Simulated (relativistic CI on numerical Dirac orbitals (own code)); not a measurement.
# Electric-dipole transitions in Mt²⁺

Computed by Dirac-Coulomb-Breit CI, orbitals from a KLI potential per configuration, model QED (radiative potential, 1s self-energy scaled to tabulated hydrogen-like ionisation energies), valence Slater integrals scaled by 0.85, P86 correlation energy added to each configuration (own radial code, finite nucleus).

Configurations in the expansion (outside the closed core [Rn] 5f14): 6d⁵7s², 6d⁶7s, 6d⁷, 6d⁵7s7p, 6d⁶7p, 6d⁴7s²7p, 6d⁵7s7d, 6d⁶7d, 6d⁴7s²6f, 6d⁵7s7f, 6d⁶6f, 6d⁶8s, 6d⁵7s8s, 6d⁶7f, 6d⁶5g, 6d⁴7s²8s, 6d⁵7s8p, 6d⁴7s²8p, 6d⁵7s6f, 6d⁴7s²7d, 6d³7s²7p7d, 6d⁵8s², 6d⁴7p8s², 6d⁴6f8s². Double excitations out of closed p, d and f shells are left out; levels of such configurations are missing from the list, as are those of other unlisted configurations, and high levels can miss mixing partners.

| λ vac (nm) | Lower | Upper | A (s⁻¹) | log gf | S velocity/length |
| --- | --- | --- | --- | --- | --- |
| 102.14 | 6d⁶7s ⁶D9/2 [2] | 6d⁶7p ⁴F°9/2 [245] | 4.42e+08 | -0.16 | 0.69 |
| 103.55 | 6d⁶7s ⁶D7/2 [3] | 6d⁵7s7p ⁴F°9/2 [293] | 5.79e+08 | -0.03 | 0.68 |
| 105.83 | 6d⁵7s² ⁴P5/2 [1] | 6d⁶7p ⁴P°5/2 [224] | 2.40e+09 | 0.38 | 0.60 |
| 106.21 | 6d⁶7s ⁶D9/2 [2] | 6d⁵7s7p ⁴F°9/2 [221] | 4.35e+08 | -0.13 | 0.68 |
| 107.41 | 6d⁶7s ⁶D7/2 [3] | 6d⁵7s7p ⁴F°7/2 [267] | 6.26e+08 | -0.06 | 0.64 |
| 108.05 | 6d⁶7s ⁶D9/2 [2] | 6d⁵7s7p ⁴F°9/2 [215] | 7.38e+08 | 0.11 | 0.63 |
| 108.19 | 6d⁵7s² ⁴P5/2 [1] | 6d⁵7s7p ⁴H°7/2 [213] | 4.84e+08 | -0.17 | 0.66 |
| 108.55 | 6d⁶7s ⁶D9/2 [2] | 6d⁶7p ⁶F°11/2 [210] | 2.08e+09 | 0.64 | 0.69 |
| 108.86 | 6d⁶7s ⁶D7/2 [3] | 6d⁵7s7p ⁶P°5/2 [258] | 8.46e+08 | -0.04 | 0.60 |
| 109.34 | 6d⁶7s ⁴G11/2 [17] | 6d⁶7p ⁴H°13/2 [358] | 2.53e+09 | 0.80 | 0.69 |
| 109.78 | 6d⁶7s ⁴H13/2 [20] | 6d⁶7p ²I°13/2 [385] | 1.03e+09 | 0.42 | 0.68 |
| 110.08 | 6d⁶7s ⁶D5/2 [5] | 6d⁵7s7p ⁴D°3/2 [255] | 1.25e+09 | -0.04 | 0.55 |
| 110.33 | 6d⁵7s² ⁴P5/2 [1] | 6d⁵7s7p ⁴P°3/2 [203] | 2.04e+09 | 0.17 | 0.63 |
| 110.34 | 6d⁶7s ⁴G9/2 [11] | 6d⁶7p ⁴H°11/2 [331] | 1.47e+09 | 0.51 | 0.69 |
| 112.11 | 6d⁶7s ⁴H13/2 [20] | 6d⁶7p ⁴I°15/2 [368] | 2.14e+09 | 0.81 | 0.73 |
| 112.50 | 6d⁶7s ⁴G11/2 [17] | 6d⁵7s7p ⁴G°11/2 [337] | 9.26e+08 | 0.32 | 0.68 |
| 112.59 | 6d⁶7s ⁶D9/2 [2] | 6d⁵7s7p ⁶P°7/2 [195] | 1.15e+09 | 0.24 | 0.58 |
| 114.03 | 6d⁶7s ⁶D7/2 [3] | 6d⁵7s7p ⁶F°9/2 [230] | 5.03e+08 | -0.01 | 0.63 |
| 114.88 | 6d⁵7s² ⁴P5/2 [1] | 6d⁵7s7p ⁶P°7/2 [186] | 6.52e+08 | 0.01 | 0.61 |
| 124.82 | 6d⁶7s ⁶D5/2 [5] | 6d⁵7s7p ⁶P°7/2 [195] | 5.01e+08 | -0.03 | 0.52 |

Terms are leading LS components. Brackets give the number of a level in order of energy, since labels repeat. The list gives strong lines, with weight on those to low levels, among the lowest 400 of 7525 levels, so that lines to higher ones, which can be the strongest, are missing, and without lines across small gaps between configurations, and without 57 lines that miss the measured interval by over 3.5 %, start from a term whose rates miss tabulated ones by over 60 %, have gauges far apart or, lacking measured levels, span too small a gap for the errors found; lines with a level outside our table were not tested and can miss by more. Levels whose partners in the same complex of configurations lie outside the list can be far off, and so can their lines. Rates are taken at the computed energies, electric ones in the length gauge. A velocity-to-length ratio far from 1 marks an uncertain rate.

Correlation outside the listed configurations is missing or only estimated: errors of thousands of cm⁻¹ between configurations and terms are usual at this charge. Rates and lifetimes follow the computed energies and can be off by large factors. The fine structure of a lone outer electron comes out too small, for d and f at times inverted, and misplaced configurations move strength between like terms.

LS names give the leading component of a level, which can be under half, so a name can repeat, a term be missing and a line seem to break the LS rules.

Cost: the calculation behind this needed 5.7 s of wall time on one thread of AMD EPYC 9B45 (Zen 5). The host was shared, so the time is rough.
